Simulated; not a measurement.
Reaction (cleavage of the Si–Si bond): `C=C[SiH2][SiH2]Cl` + `CCO` → `CCO[SiH2]Cl` + `C=C[SiH3]`

Isolated molecules relaxed with PBE0-D4/def2-TZVP; ΔE leaves out vibrations. CCSD(T)/CBS adds triple-zeta CCSD(T) − MP2 to the extrapolated MP2 energy (def2 sets, frozen cores). Functionals use def2-TZVPP. HSE06 is defined as in plane-wave codes. Each species was taken in one conformer, which may not be the lowest.

| level | ΔE (kcal/mol) | difference from CCSD(T)/CBS |
| --- | --- | --- |
| r2SCANh-D4 | -25.0 | 0.9 |
| HSE06-D4 | -21.6 | 4.3 |
| BLYP | -25.1 | 0.8 |
| PBE0 | -22.0 | 3.9 |
| MP2/def2-SVP | -26.8 | -0.9 |
| MP2/def2-TZVPP | -27.8 | -1.9 |
| CCSD/def2-TZVPP | -26.8 | -0.9 |
| CCSD(T)/def2-TZVPP | -26.2 | -0.3 |
| MP2/def2-QZVPP | -27.8 | -1.9 |
| MP2/CBS(def2) | -27.5 | -1.6 |
| CCSD(T)/CBS | -25.9 | 0 |

Largest T1 diagnostic among the species: 0.011.

Leaving LDA and LC-ωPBE aside and taking each functional with its dispersion term where it has one, the values, not all of them listed here, spread over 7.4 kcal/mol, from BHLYP-D4 to PBE-D4. LDA lies −1.5 kcal/mol from PBE without D4. In def2-TZVPP, CCSD(T) changes the Hartree–Fock value by +4.8 kcal/mol (the triples alone add +0.6 kcal/mol) and MP2 changes it by +3.2 kcal/mol.

CCSD(T)/CBS has its own doubt, a few kJ/mol and more with outer-core shells, so smaller differences from it don't rank the levels.

Wall times of runs on species here (9 to 12 atoms): HSE06-D4/def2-TZVPP single point, 2.2 s on 2 threads; PBE0-D4/def2-TZVP vibrational analysis (4 runs), 63 s to 5.1 min each on 2 to 4 threads. They ran on Arm Neoverse N1 or Arm Neoverse V1 (where recorded). Some hosts were shared, so the times are rough. The program was a development build.
